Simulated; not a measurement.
The gradient vanishes at this geometry of ScH2.

```xyz
3

Sc     0.0000     0.0000    -0.6417
H      1.5419     0.0000     0.3208
H     -1.5419     0.0000     0.3208
```
Charge 0, spin multiplicity 2.

**Question.** Minimum or saddle, according to PBE/def2-TZVP, unrestricted?

**Answer.** Minimum. Harmonic wavenumbers (cm⁻¹): 515, 1489, 1508. At this point <S²> = 0.75. The multiplicity was held at 2; other spin states were not compared, and one may lie lower.
